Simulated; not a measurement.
Pm2+, configuration [Xe] 4f5. Method: scalar-relativistic Kohn-Sham, exchange-only LDA, spin-polarised, spherical densities, point nucleus; open shells are filled with parallel spins first (spin-orbit coupling, left out, can overturn this in heavy ions); computed with a radial shooting solver on a logarithmic mesh with Libxc functionals.

Local quantities along the radius. ELF = 1/(1 + alpha^2) is the electron localisation function; alpha = (tau - tau_W)/tau_unif compares the Pauli kinetic energy density with that of the uniform gas (summed over spins). tau is taken from the large components.

r (bohr)     ELF    alpha
0.0008229  0.999  0.02386
0.0009427  0.999  0.02386
0.001089   0.999  0.02399
0.001247   0.999  0.02425
0.001441   0.999  0.02470
0.00165    0.999  0.02531
0.001906   0.999  0.02619
0.002184   0.999  0.02727
0.002522   0.999  0.02877
0.002889   0.999  0.03057
0.003337   0.999  0.03302
0.003823   0.999  0.03598
0.004415   0.998  0.04002
0.005058   0.998  0.04498
0.005842   0.997  0.05191
0.006693   0.996  0.06067
0.007729   0.995  0.07333
0.008855   0.992  0.08996
0.01023    0.987   0.1151
0.01172    0.978   0.1497
0.01353    0.960   0.2045
0.0155     0.926   0.2830
0.0179     0.856   0.4101
0.02051    0.742   0.5894
0.02369    0.579   0.8529
0.02714    0.433    1.144
0.03134    0.341    1.389
0.03591    0.329    1.430
0.04147    0.392    1.246
0.04751    0.508   0.9839
0.05487    0.639   0.7513
0.06287    0.721   0.6219
0.0726     0.745   0.5848
0.08318    0.702   0.6518
0.09607    0.576   0.8574
0.1101     0.424    1.166
0.1271     0.337    1.402
0.1456     0.378    1.282
0.1682     0.531   0.9405
0.1927     0.676   0.6917
0.2225     0.748   0.5805
0.2549     0.719   0.6245
0.2944     0.539   0.9245
0.3373     0.290    1.565
0.3896     0.219    1.886
0.4463     0.385    1.263
0.5154     0.643   0.7457
0.5905     0.736   0.5988
0.682      0.706   0.6452
0.7814     0.581   0.8496
0.9024     0.399    1.227
1.034      0.308    1.498
1.194      0.363    1.325
1.368      0.515   0.9696
1.58       0.646   0.7397
1.81       0.676   0.6926
2.09       0.611   0.7986
2.395      0.458    1.087
2.766      0.240    1.780
3.169      0.083    3.314
3.659      0.017    7.549
4.192      0.003    18.86
4.842      0.000    54.31
5.547      0.000    149.0

On this mesh the ELF has minima near r = 0.036, 0.13, 0.39, 1.0 bohr, which separate the shells, and maxima near 0.073 (0.75), 0.22 (0.75), 0.59 (0.74), 1.8 (0.68).

Self-consistent cycle (total energy in hartree, residual of the potential): 1: -10002.20673, 8e+00; 2: -10006.27245, 4e+00; 3: -10007.09188, 5e-01; 4: -10007.02448, 7e-01; 5: -10007.11777, 4e-02; 6: -10007.12095, 1e-02; 7: -10007.12096, 6e-03; 8: -10007.12097, 2e-03; 9: -10007.12097, 1e-04; 10: -10007.12097, 2e-04; 11: -10007.12097, 2e-05; 12: -10007.12097, 7e-06; 13: -10007.12097, 1e-07; 14: -10007.12097, 4e-09.

Run time: the run behind this took 0.34 s (wall time) on one thread (processor not recorded).
